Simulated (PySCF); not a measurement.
PySCF job for Al(Me)(OH)(PH2) (CH₆AlOP), SMILES [CH3][Al]([OH])[PH2], CAM-B3LYP/def2-TZVP. Coordinates come from a r2SCAN-D4/def2-SVP optimisation. Other conformers were not sampled.

```python
import numpy as np
from pyscf import gto, scf, dft, lo
from pyscf.data import radii
from pyscf.prop.polarizability import rks as pol

mol = gto.M(
    atom='''
    Al    0.28311456   -0.25610365    0.27409067
    C     2.13095710   -0.51716782   -0.26961231
    H     2.20155169   -1.25754333   -1.08593961
    H     2.74575776   -0.89007491    0.56568598
    H     2.59185532    0.41032657   -0.64925667
    O    -0.19920280   -0.97832339    1.74602331
    H    -1.06930450   -0.95354635    2.15210855
    P    -1.21714078    1.08279196   -0.92782104
    H    -2.30061882    0.15773972   -0.79561050
    H    -0.78473917    0.55016056   -2.18336356
    ''',
    basis='def2-TZVP',
    charge=0,
    spin=0,
    max_memory=1600,
    verbose=4,
)
mf = dft.RKS(mol, xc='cam-b3lyp').density_fit(auxbasis='def2-universal-jkfit')
mf.grids.level = 3
mf.conv_tol = 1e-10
mf.max_cycle = 100
mf.kernel()
mf.analyze()

# [left out here: the lines that compute and print the populations, bond orders and multipoles]
```

Output:

```
PySCF version 2.14.0

[INPUT] verbose = 4
[INPUT] num. atoms = 10
[INPUT] num. electrons = 48
[INPUT] charge = 0
[INPUT] spin (= nelec alpha-beta = 2S) = 0
[INPUT] symmetry False subgroup None
[INPUT] Mole.unit = angstrom
[INPUT] Symbol           X                Y                Z      unit          X                Y                Z       unit  Magmom
[INPUT]  1 Al     0.283114560000  -0.256103650000   0.274090670000 AA    0.535008980277  -0.483965758001   0.517956299599 Bohr   0.0
[INPUT]  2 C      2.130957100000  -0.517167820000  -0.269612310000 AA    4.026925302197  -0.977305540238  -0.509493425711 Bohr   0.0
[INPUT]  3 H      2.201551690000  -1.257543330000  -1.085939610000 AA    4.160329743173  -2.376412483474  -2.052128450717 Bohr   0.0
[INPUT]  4 H      2.745757760000  -0.890074910000   0.565685980000 AA    5.188730170799  -1.681997810247   1.068991574706 Bohr   0.0
[INPUT]  5 H      2.591855320000   0.410326570000  -0.649256670000 AA    4.897896709297   0.775404838932  -1.226917290847 Bohr   0.0
[INPUT]  6 O     -0.199202800000  -0.978323390000   1.746023310000 AA   -0.376438735247  -1.848763268356   3.299505863007 Bohr   0.0
[INPUT]  7 H     -1.069304500000  -0.953546350000   2.152108550000 AA   -2.020692648765  -1.801941448579   4.066895749835 Bohr   0.0
[INPUT]  8 P     -1.217140780000   1.082791960000  -0.927821040000 AA   -2.300062729239   2.046180254281  -1.753327658209 Bohr   0.0
[INPUT]  9 H     -2.300618820000   0.157739720000  -0.795610500000 AA   -4.347539486820   0.298084869766  -1.503485946828 Bohr   0.0
[INPUT] 10 H     -0.784739170000   0.550160560000  -2.183363560000 AA   -1.482942110519   1.039652782937  -4.125959158755 Bohr   0.0

nuclear repulsion = 194.625848541858
number of shells = 72
number of NR pGTOs = 266
number of NR cGTOs = 172
basis = def2-TZVP
ecp = {}


******** <class 'pyscf.df.df_jk.DFRKS'> ********
method = DFRKS
initial guess = minao
damping factor = 0
level_shift factor = 0
DIIS = <class 'pyscf.scf.diis.CDIIS'>
[...]
MO #103 energy= 1.76837566055569   occ= 0
MO #104 energy= 1.84785825522586   occ= 0
MO #105 energy= 1.89215726889643   occ= 0
MO #106 energy= 1.92781622331873   occ= 0
MO #107 energy= 1.93639594812781   occ= 0
MO #108 energy= 1.9590182466382    occ= 0
MO #109 energy= 1.97306088904698   occ= 0
MO #110 energy= 2.01691137928909   occ= 0
MO #111 energy= 2.08131478401449   occ= 0
MO #112 energy= 2.09198811018136   occ= 0
MO #113 energy= 2.12737594788196   occ= 0
MO #114 energy= 2.13878646561967   occ= 0
MO #115 energy= 2.15849434472313   occ= 0
MO #116 energy= 2.18614166801813   occ= 0
MO #117 energy= 2.21165418062702   occ= 0
MO #118 energy= 2.24374692754925   occ= 0
MO #119 energy= 2.3343078897728    occ= 0
MO #120 energy= 2.37522456170418   occ= 0
MO #121 energy= 2.39753689677574   occ= 0
MO #122 energy= 2.43916984473035   occ= 0
MO #123 energy= 2.44918704453099   occ= 0
MO #124 energy= 2.50458166064309   occ= 0
MO #125 energy= 2.5094831150239    occ= 0
MO #126 energy= 2.59629949604825   occ= 0
MO #127 energy= 2.63959817560566   occ= 0
MO #128 energy= 2.64372830902604   occ= 0
MO #129 energy= 2.67913805762428   occ= 0
MO #130 energy= 2.70998688284272   occ= 0
MO #131 energy= 2.76372320193317   occ= 0
MO #132 energy= 2.83719828820315   occ= 0
MO #133 energy= 2.85209566517407   occ= 0
MO #134 energy= 2.87108666184037   occ= 0
MO #135 energy= 2.94576966547162   occ= 0
MO #136 energy= 3.02369530744506   occ= 0
MO #137 energy= 3.22407038020514   occ= 0
MO #138 energy= 3.24949769896919   occ= 0
MO #139 energy= 3.26354979479225   occ= 0
MO #140 energy= 3.33277635620014   occ= 0
MO #141 energy= 3.36979573211997   occ= 0
MO #142 energy= 3.38585705738503   occ= 0
MO #143 energy= 3.47061953489239   occ= 0
MO #144 energy= 3.61718752423676   occ= 0
MO #145 energy= 3.63705763962381   occ= 0
MO #146 energy= 3.64836265409062   occ= 0
MO #147 energy= 3.89981767883129   occ= 0
MO #148 energy= 4.29005830782576   occ= 0
MO #149 energy= 4.30257463640112   occ= 0
MO #150 energy= 4.39927341254865   occ= 0
MO #151 energy= 5.21198052461738   occ= 0
MO #152 energy= 5.22797710111432   occ= 0
MO #153 energy= 5.24612616581062   occ= 0
MO #154 energy= 5.2554408147767    occ= 0
MO #155 energy= 5.50685606576652   occ= 0
MO #156 energy= 5.54717176913056   occ= 0
MO #157 energy= 6.31975613973468   occ= 0
MO #158 energy= 6.44093951741364   occ= 0
MO #159 energy= 6.57961030933339   occ= 0
MO #160 energy= 6.60793105537988   occ= 0
MO #161 energy= 6.79503242596646   occ= 0
MO #162 energy= 7.12049302664068   occ= 0
MO #163 energy= 7.39242037142267   occ= 0
MO #164 energy= 7.44278962861627   occ= 0
MO #165 energy= 7.47501780257014   occ= 0
MO #166 energy= 8.07402616781994   occ= 0
MO #167 energy= 9.26536865860667   occ= 0
MO #168 energy= 9.64972376101407   occ= 0
MO #169 energy= 9.76968934624412   occ= 0
MO #170 energy= 14.0675532288613   occ= 0
MO #171 energy= 22.195805339771    occ= 0
MO #172 energy= 43.4630782169249   occ= 0
 ** Mulliken pop on meta-lowdin orthogonal AOs  **
 ** Mulliken pop  **
pop of  0 Al 1s           1.99997
pop of  0 Al 2s           1.99944
pop of  0 Al 3s           0.80593
pop of  0 Al 4s           0.00365
pop of  0 Al 5s           0.00019
pop of  0 Al 2px          1.99980
pop of  0 Al 2py          1.99973
pop of  0 Al 2pz          1.99978
pop of  0 Al 3px          0.52741
pop of  0 Al 3py          0.32714
pop of  0 Al 3pz          0.35072
pop of  0 Al 4px          0.00733
pop of  0 Al 4py          0.00533
pop of  0 Al 4pz          0.00628
pop of  0 Al 5px          0.00047
pop of  0 Al 5py          0.00063
pop of  0 Al 5pz          0.00041
pop of  0 Al 6px          0.00034
pop of  0 Al 6py          0.00021
pop of  0 Al 6pz          0.00046
pop of  0 Al 3dxy         0.00523
pop of  0 Al 3dyz         0.00634
pop of  0 Al 3dz^2        0.00885
pop of  0 Al 3dxz         0.00836
pop of  0 Al 3dx2-y2      0.00451
pop of  0 Al 4dxy         0.00121
pop of  0 Al 4dyz         0.00070
pop of  0 Al 4dz^2        0.00105
pop of  0 Al 4dxz         0.00135
pop of  0 Al 4dx2-y2      0.00066
pop of  0 Al 4f-3         0.00018
pop of  0 Al 4f-2         0.00090
pop of  0 Al 4f-1         0.00012
pop of  0 Al 4f+0         0.00077
pop of  0 Al 4f+1         0.00041
pop of  0 Al 4f+2         0.00081
pop of  0 Al 4f+3         0.00043
pop of  1 C 1s            1.99988
pop of  1 C 2s            1.07855
pop of  1 C 3s            0.00105
pop of  1 C 4s            0.00285
pop of  1 C 5s            0.00029
pop of  1 C 2px           1.29183
pop of  1 C 2py           1.12579
pop of  1 C 2pz           1.14266
pop of  1 C 3px           0.00219
pop of  1 C 3py           0.00102
pop of  1 C 3pz           0.00114
pop of  1 C 4px           0.00024
pop of  1 C 4py           0.00013
pop of  1 C 4pz           0.00024
pop of  1 C 3dxy          0.00031
pop of  1 C 3dyz          0.00104
pop of  1 C 3dz^2         0.00061
pop of  1 C 3dxz          0.00051
pop of  1 C 3dx2-y2       0.00088
pop of  1 C 4dxy          0.00043
pop of  1 C 4dyz          0.00026
pop of  1 C 4dz^2         0.00010
pop of  1 C 4dxz          0.00044
pop of  1 C 4dx2-y2       0.00016
pop of  1 C 4f-3          0.00001
pop of  1 C 4f-2          0.00028
pop of  1 C 4f-1          0.00045
pop of  1 C 4f+0          0.00003
pop of  1 C 4f+1          0.00022
pop of  1 C 4f+2          0.00065
pop of  1 C 4f+3          0.00036
pop of  2 H 1s            0.86659
pop of  2 H 2s            0.00302
pop of  2 H 3s            0.00197
pop of  2 H 2px           0.00021
pop of  2 H 2py           0.00029
pop of  2 H 2pz           0.00034
pop of  3 H 1s            0.86338
pop of  3 H 2s            0.00351
pop of  3 H 3s            0.00211
pop of  3 H 2px           0.00029
pop of  3 H 2py           0.00009
pop of  3 H 2pz           0.00039
pop of  4 H 1s            0.86833
pop of  4 H 2s            0.00309
pop of  4 H 3s            0.00199
pop of  4 H 2px           0.00028
pop of  4 H 2py           0.00044
pop of  4 H 2pz           0.00010
pop of  5 O 1s            1.99995
pop of  5 O 2s            1.61819
pop of  5 O 3s            0.00195
pop of  5 O 4s            0.00071
pop of  5 O 5s            0.00008
pop of  5 O 2px           1.56071
pop of  5 O 2py           1.84204
pop of  5 O 2pz           1.72628
pop of  5 O 3px           0.00336
pop of  5 O 3py           0.00584
pop of  5 O 3pz           0.00551
pop of  5 O 4px           0.00023
pop of  5 O 4py           0.00029
pop of  5 O 4pz           0.00062
pop of  5 O 3dxy          0.00091
pop of  5 O 3dyz          0.00158
pop of  5 O 3dz^2         0.00180
pop of  5 O 3dxz          0.00153
pop of  5 O 3dx2-y2       0.00261
pop of  5 O 4dxy          0.00008
pop of  5 O 4dyz          0.00027
pop of  5 O 4dz^2         0.00027
pop of  5 O 4dxz          0.00014
pop of  5 O 4dx2-y2       0.00013
pop of  5 O 4f-3          0.00004
pop of  5 O 4f-2          0.00011
pop of  5 O 4f-1          0.00008
pop of  5 O 4f+0          0.00017
pop of  5 O 4f+1          0.00015
pop of  5 O 4f+2          0.00034
pop of  5 O 4f+3          0.00019
pop of  6 H 1s            0.63862
pop of  6 H 2s            0.00546
pop of  6 H 3s            0.00572
pop of  6 H 2px           0.00091
pop of  6 H 2py           0.00149
pop of  6 H 2pz           0.00122
pop of  7 P 1s            1.99997
pop of  7 P 2s            1.99824
pop of  7 P 3s            1.58287
pop of  7 P 4s            0.00229
pop of  7 P 5s            0.00026
pop of  7 P 2px           1.99980
pop of  7 P 2py           1.99983
pop of  7 P 2pz           1.99980
pop of  7 P 3px           1.07527
pop of  7 P 3py           1.48949
pop of  7 P 3pz           1.05205
pop of  7 P 4px           0.00609
pop of  7 P 4py           0.00225
pop of  7 P 4pz           0.00571
pop of  7 P 5px           0.00065
pop of  7 P 5py           0.00057
pop of  7 P 5pz           0.00050
pop of  7 P 6px           0.00008
pop of  7 P 6py           0.00029
pop of  7 P 6pz           0.00006
pop of  7 P 3dxy          0.01218
pop of  7 P 3dyz          0.00737
pop of  7 P 3dz^2         0.00470
pop of  7 P 3dxz          0.00467
pop of  7 P 3dx2-y2       0.00237
pop of  7 P 4dxy          0.00091
pop of  7 P 4dyz          0.00027
pop of  7 P 4dz^2         0.00147
pop of  7 P 4dxz          0.00023
pop of  7 P 4dx2-y2       0.00038
pop of  7 P 4f-3          0.00048
pop of  7 P 4f-2          0.00004
pop of  7 P 4f-1          0.00008
pop of  7 P 4f+0          0.00033
pop of  7 P 4f+1          0.00045
pop of  7 P 4f+2          0.00004
pop of  7 P 4f+3          0.00002
pop of  8 H 1s            0.97731
pop of  8 H 2s            0.00357
pop of  8 H 3s            0.00097
pop of  8 H 2px           0.00235
pop of  8 H 2py           0.00195
pop of  8 H 2pz           0.00012
pop of  9 H 1s            0.97503
pop of  9 H 2s            0.00351
pop of  9 H 3s            0.00097
pop of  9 H 2px           0.00041
pop of  9 H 2py           0.00096
pop of  9 H 2pz           0.00311
 [note: PySCF takes these on meta-Lowdin orbitals]
 ** Mulliken atomic charges  **
charge of    0Al =      0.92290
charge of    1C =     -0.65461
charge of    2H =      0.12760
charge of    3H =      0.13022
charge of    4H =      0.12578
charge of    5O =     -0.77615
charge of    6H =      0.34658
charge of    7P =     -0.25205
charge of    8H =      0.01373
charge of    9H =      0.01602
Dipole moment(X, Y, Z, Debye): -0.38106, -0.48426, -0.13142
Mulliken charges [ 0.5574 -0.5736  0.1306  0.1433  0.1335 -0.5444  0.3091 -0.2668  0.0533
  0.0577] spin [0. 0. 0. 0. 0. 0. 0. 0. 0. 0.]
lowdin charges [-0.0807 -0.4947  0.1402  0.1415  0.1379 -0.1342  0.1764  0.0529  0.0282
  0.0324] spin [0. 0. 0. 0. 0. 0. 0. 0. 0. 0.]
meta_lowdin charges [ 0.9229 -0.6546  0.1276  0.1302  0.1258 -0.7762  0.3466 -0.2521  0.0137
  0.016 ] spin [0. 0. 0. 0. 0. 0. 0. 0. 0. 0.]
IAO charges [ 1.0458 -0.814   0.1547  0.1578  0.1532 -0.822   0.3622 -0.2148 -0.0127
 -0.0101] spin [0. 0. 0. 0. 0. 0. 0. 0. 0. 0.]
bond order Al1-C2: Mayer 0.974, Wiberg (Lowdin) 1.185
bond order Al1-H3: Mayer 0.024, Wiberg (Lowdin) 0.116
bond order C2-H3: Mayer 0.943, Wiberg (Lowdin) 0.885
bond order Al1-H4: Mayer 0.009, Wiberg (Lowdin) 0.111
bond order C2-H4: Mayer 0.950, Wiberg (Lowdin) 0.888
bond order Al1-H5: Mayer 0.016, Wiberg (Lowdin) 0.112
bond order C2-H5: Mayer 0.948, Wiberg (Lowdin) 0.889
bond order Al1-O6: Mayer 1.180, Wiberg (Lowdin) 1.689
bond order Al1-H7: Mayer 0.027, Wiberg (Lowdin) 0.108
bond order O6-H7: Mayer 0.889, Wiberg (Lowdin) 1.026
bond order Al1-P8: Mayer 1.056, Wiberg (Lowdin) 1.385
bond order Al1-H9: Mayer 0.022, Wiberg (Lowdin) 0.110
bond order P8-H9: Mayer 0.946, Wiberg (Lowdin) 0.948
bond order Al1-H10: Mayer 0.025, Wiberg (Lowdin) 0.115
bond order P8-H10: Mayer 0.945, Wiberg (Lowdin) 0.943
dipole / D [-0.3811 -0.4843 -0.1314] traceless quadrupole (Buckingham) / D A [[ 2.0358  5.7251 -5.1898]
 [ 5.7251 -2.8077  4.9909]
 [-5.1898  4.9909  0.772 ]]
ESP charges [ 0.8505 -0.4856  0.0757  0.1193  0.0907 -0.8074  0.4193 -0.3676  0.05
  0.0551]
Isotropic polarizability 68.0379377686
Polarizability anisotropy 11.9808168261
 [note: PySCF forms this from the diagonal elements only, so it depends on the axes; the off-diagonal elements here (xy -9.33, xz 2.88, yz -7.40 bohr^3) make the true, rotation-invariant anisotropy much larger]
```

The run converged.
